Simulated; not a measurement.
C2H6AlNOSi, SMILES `C=N[SiH]1[CH2][Al]1[OH]` from Hartree–Fock to CCSD(T)

```
atom   x (Å)   y (Å)   z (Å)
  C1   0.513  -2.504  -0.578
  N2   1.201  -1.482  -0.836
 Si3   0.636   0.161  -0.753
  C4  -1.139   0.626  -0.179
 Al5   0.071   1.690   0.902
  O6   0.013   2.851   2.126
  H7  -0.548  -2.480  -0.283
  H8   0.962  -3.502  -0.643
  H9   0.941   0.782  -2.070
 H10  -1.959   0.801  -0.874
 H11  -1.468  -0.107   0.580
 H12   0.778   3.163   2.608
```

Charge 0, multiplicity 1. Geometry: relaxed with PBE0-D4/def2-TZVP. It is one conformer, not always the lowest. Frozen core, restricted reference, the Gaussian-basis code of the program. CBS rows extrapolate triple and quadruple zeta; past MP2 they add the triple-zeta difference.

```tsv
basis	HF (Eh)	MP2 corr.
def2-TZVPP	-739.49682	-0.95940
def2-QZVPP	-739.52241	-1.02842
```

(1) Estimate the CCSD correlation energy and the (T) correction in each basis where they were run (hartree).

## Answers

(1) 
| basis | CCSD corr. | (T) |
| --- | --- | --- |
| def2-TZVPP | -0.99805 | -0.04499 |
| CBS(def2) | -1.11819 | as TZ |

Wall times of runs on this molecule (12 atoms): PBE0-D4/def2-TZVPP single point, 4.3 s; MP2/def2-QZVPP single point, 34 s; PBE0-D4/def2-TZVP relaxation, 65 s; CCSD(T)/def2-TZVPP single point, 4.7 min. They ran on 4 threads of Arm Neoverse V1. The hosts were shared, and the program was a development build.
